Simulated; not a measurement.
The gradient vanishes at this geometry of SiHCl3.

```xyz
5

Si     0.0000    -0.0925     0.0000
Cl     2.0972    -0.1583     0.0000
Cl     0.0000     1.9756     0.0000
Cl    -2.0972    -0.1583     0.0000
H      0.0000    -1.5666     0.0000
```
Charge 0, spin multiplicity 1.

Problem. Minimum or saddle, according to frozen-core MP2/def2-TZVP, restricted?

Solution. First-order saddle, 404i cm⁻¹. Vibrational wavenumbers (cm⁻¹): 404i, 261, 262, 342, 445, 531, 579, 1161, 2260. The lowest imaginary mode moves mainly H5. Stepping along it and relaxing lowers the energy by 60.9 kcal/mol: the bonds are kept, in a shape that is tetrahedral (that point against this one: Cl–Si 2.03 against 2.07/2.10 Å; bond angles differing by up to 71°), and the point group is then C3v (minimum).
